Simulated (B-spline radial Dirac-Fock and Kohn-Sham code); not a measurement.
**Photoelectron lines of Bh⁵⁺ at 369 eV**

System: Bh⁵⁺, configuration 1s2 2s2 2p6 3s2 3p6 3d10 4s2 4p6 4d10 4f14 5s2 5p6 5d10 5f14 6s2 6p6 6d2 (predicted ground configuration).

Input of the calculation (task.json; shells as n, l, electrons):

```json
{"items": [{
  "Z": 107,
  "q": 5,
  "cfg": [[1, 0, 2], [2, 0, 2], [2, 1, 6], [3, 0, 2], [3, 1, 6], [3, 2, 10], [4, 0, 2], [4, 1, 6], [4, 2, 10], [4, 3, 14], [5, 0, 2], [5, 1, 6], [5, 2, 10], [5, 3, 14], [6, 0, 2], [6, 1, 6], [6, 2, 2]],
  "A": 270,
  "rrms": 5.9733,
  "do": ["binding", "quiet", "photo"],
  "hv": [26.0, 37.8, 46.6, 52.6, 104.0, 119.0, 209.0, 258.0, 308.0, 341.0, 369.0, 397.0, 612.0, 1430.0, 1640.0, 2750.0, 7930.0, 8370.0, 9920.0, 12500.0, 35600.0, 37100.0, 39600.0, 57100.0]
}]}
```

Launch: `python xray_run.py task.json out`

Level of theory: independent-particle photoionisation in a Dirac-Hartree-Slater potential with a Latter tail, all multipoles, thresholds from Dirac-Fock ΔSCF; a radial B-spline solver. The asymmetry parameter β is from the dipole term alone. Kinetic energies are from the vacuum level. Open shells are spread statistically over j, without multiplet splitting.

| subshell | electrons | binding (eV) | kinetic (eV) | σ (kb) | β |
| --- | --- | --- | --- | --- | --- |
| 5d3/2 | 4 | 297.0 | 71.97 | 117 | 0.38 |
| 5d5/2 | 6 | 274.6 | 94.36 | 175 | -0.53 |
| 5f5/2 | 6 | 102.5 | 266.5 | 115 | -0.82 |
| 5f7/2 | 8 | 98.48 | 270.5 | 182 | -0.68 |
| 6s | 2 | 165.9 | 203.1 | 24.0 | -0.35 |
| 6p1/2 | 2 | 129.9 | 239.1 | 30.4 | 0.75 |
| 6p3/2 | 4 | 99.56 | 269.4 | 59.9 | -0.25 |
| 6d3/2 | 0.8 | 60.67 | 308.3 | 3.58 | -0.78 |
| 6d5/2 | 1.2 | 58.52 | 310.5 | 6.83 | -0.35 |

Branching ratios of the spin-orbit partners (statistical value in brackets): 5d 1.49 (1.50), 5f 1.59 (1.33), 6p 1.97 (2.00), 6d 1.91 (1.50).

Run: 4.0 s of CPU time on 1 thread of Intel(R) Xeon(R) 6975P-C (shared host), peak memory 0.48 GiB.
